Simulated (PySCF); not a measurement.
Isomers of C10H7F, mass 146.053 u with the commonest isotopes. Computed with PBE0-D3(BJ)/def2-SVP geometry optimisation, gas phase (PySCF). One conformer each, none proved a minimum here; rigid rotors.

Problem. Order these by radius of gyration √(Σ m r²/M), largest first.
A. `c1(ccc2c(c1)cccc2)F` (2-fluoronaphthalene)
B. `Fc1cccc2ccccc12` (1-fluoronaphthalene)
C. `[CH:1]#[C:2][CH2:3][c:4]1[cH:5][c:6]([F:7])[cH:8][c:9]2[c:10]1[CH2:11]2` with C2–C3–C4–C5 85°

Solution. C (2.448 Å), A (2.344 Å), B (2.208 Å).

Problem. Order these by rotational constant A, largest first.
A. `[CH:1]#[C:2][CH2:3][c:4]1[cH:5][c:6]([F:7])[cH:8][c:9]2[c:10]1[CH2:11]2` with C2–C3–C4–C5 85°
B. 2-fluoronaphthalene (`Fc1ccc2ccccc2c1`)
C. 1-fluoronaphthalene (`Fc1cccc2ccccc12`)

Solution. B (2853 MHz), C (1924 MHz), A (1656 MHz).

Problem. Order these by rotational constant C, largest first.
A. 2-fluoronaphthalene, `FC1=CC2=CC=CC=C2C=C1`
B. 1-fluoronaphthalene (`Fc1cccc2ccccc12`)
C. `[CH:1]#[C:2][CH2:3][c:4]1[cH:5][c:6]([F:7])[cH:8][c:9]2[c:10]1[CH2:11]2` with C2–C3–C4–C5 85°

Solution. B (709.8 MHz), A (629.7 MHz), C (608.7 MHz).

```tsv
SMILES	point group	Ia (u·Å²)	Ib (u·Å²)	Ic (u·Å²)	κ	μa (D)	μb (D)	μc (D)
Fc1ccc2ccccc2c1	Cs	177.15	625.39	802.54	-0.84	1.34	0.55	0.00
C#CCc1cc(F)cc2c1C2	C1	305.18	615.55	830.27	-0.59	0.56	1.17	0.46
Fc1cccc2ccccc12	Cs	262.73	449.32	712.04	-0.32	0.59	1.09	0.00
```

Cost: 3 timed runs behind this (PBE0-D3(BJ)/def2-SVP geometry optimisation; inputs of 18 atoms) took 89 s to 2.1 min of wall time each, on one thread of AMD EPYC 9R14 (where recorded). Some hosts were shared, so the times are rough.
